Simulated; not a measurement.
Mc I, 115 electrons, occupied as [Rn] 5f14 6d10 7s2 7p2 6f1 (a chosen configuration; the ground configuration is not known). All-electron calculation, scalar-relativistic Kohn-Sham, AM05, spin-polarised, spherical densities, point nucleus; open shells are filled with parallel spins first (spin-orbit coupling, left out, can overturn this in heavy ions). Program: a radial shooting solver on a logarithmic mesh with Libxc functionals.

Local quantities along the radius. ELF = 1/(1 + alpha^2) is the electron localisation function; alpha = (tau - tau_W)/tau_unif compares the Pauli kinetic energy density with that of the uniform gas (summed over spins); r v_xc is r times the local exchange-correlation potential of spin up (hartree bohr); s = |grad rho|/(2 (3 pi^2)^(1/3) rho^(4/3)) is the reduced gradient; -r V(r) is the screened charge that the Kohn-Sham potential of spin up presents (atomic units). tau is taken from the large components.

r (bohr)    ELF    alpha   r v_xc        s  -r V(r)
0.001596  0.999  0.02810  -0.2494   0.8469    113.4
0.001918  0.999  0.03587  -0.2755   0.8115    113.1
0.002306  0.998  0.04700  -0.3030   0.7871    112.8
0.002772  0.996  0.06347  -0.3314   0.7734    112.3
0.003332  0.992  0.08876  -0.3597   0.7702    111.8
0.004037  0.983   0.1313  -0.3882   0.7773    111.2
0.004853  0.962   0.1991  -0.4133   0.7922    110.5
0.005833  0.911   0.3134  -0.4348   0.8099    109.6
0.007011  0.797   0.5047  -0.4518   0.8194    108.7
0.008428  0.609   0.8010  -0.4651   0.7988    107.5
0.01013   0.424    1.166  -0.4788   0.7192    106.2
0.01218   0.334    1.413  -0.5056   0.5720    104.8
0.01464   0.360    1.332  -0.5587   0.4083    103.1
0.01774   0.498    1.005  -0.6314   0.3032    101.0
0.02132   0.656   0.7246  -0.7074   0.2899    98.76
0.02562   0.747   0.5814  -0.7808   0.3356    96.21
0.0308    0.748   0.5810  -0.8386   0.4083    93.34
0.03702   0.639   0.7516  -0.8700   0.4732    90.13
0.0445    0.445    1.117  -0.8817   0.4658    86.55
0.05349   0.347    1.372  -0.9215   0.3341    82.61
0.0643    0.448    1.110   -1.015   0.2043    78.32
0.07791   0.637   0.7542   -1.132   0.2161    73.44
0.09365   0.690   0.6704   -1.214   0.3164    68.44
0.1126    0.555   0.8948   -1.228   0.4084    63.17
0.1353    0.358    1.339   -1.220   0.3488    57.67
0.1626    0.416    1.185   -1.308   0.1812    52.04
0.1955    0.635   0.7583   -1.440   0.1956    46.36
0.235     0.694   0.6648   -1.504   0.3420    40.79
0.2825    0.521   0.9591   -1.429   0.4940    35.45
0.3422    0.298    1.536   -1.323   0.4020    30.13
0.4114    0.453    1.098   -1.404   0.1989    25.33
0.4945    0.642   0.7468   -1.508   0.2593    20.80
0.5944    0.600   0.8159   -1.519   0.3924    16.70
0.7145    0.472    1.057   -1.441   0.4683    13.17
0.8588    0.439    1.129   -1.373   0.4522    10.24
1.032     0.519   0.9620   -1.343   0.4472    7.845
1.241     0.568   0.8714   -1.302   0.5112    5.936
1.503     0.543   0.9178   -1.227   0.6212    4.419
1.807     0.494    1.013   -1.139   0.7539    3.376
2.172     0.456    1.092   -1.053   0.9192    2.659
2.611     0.448    1.110  -0.9676    1.123    2.176
3.139     0.461    1.082  -0.8640    1.408    1.829
3.773     0.430    1.151  -0.7199    1.912    1.538
4.535     0.274    1.627  -0.5512    2.876    1.274
5.451     0.047    4.520  -0.4089    4.590    1.056
6.605     0.001    33.84  -0.3213    5.393   0.8902
7.939     0.001    43.77  -0.5871  0.08322    1.071
9.543     0.003    17.87  -0.4678    1.106   0.8545
11.47     0.009    10.26  -0.5350   0.2887   0.8150
13.79     0.020    6.929  -0.6088   0.1037   0.7824
16.57     0.033    5.445  -0.8703   0.7286   0.9544
19.92     0.024    6.314  -0.6817    2.127   0.7110
23.95     0.008    10.97  -0.4884    4.159   0.4955
29.01     0.001    27.99  -0.3407    8.737   0.3418
34.88     0.000    96.62  -0.2341    20.09   0.2342

On this mesh the ELF has minima near r = 0.012, 0.053, 0.14, 0.34, 0.86 bohr, which separate the shells, and maxima near 0.031 (0.75), 0.094 (0.69), 0.23 (0.69), 0.49 (0.64), 1.2 (0.57), 3.1 (0.46).

Time and hardware: the run behind this took 0.68 s (wall time) on one thread (processor not recorded).
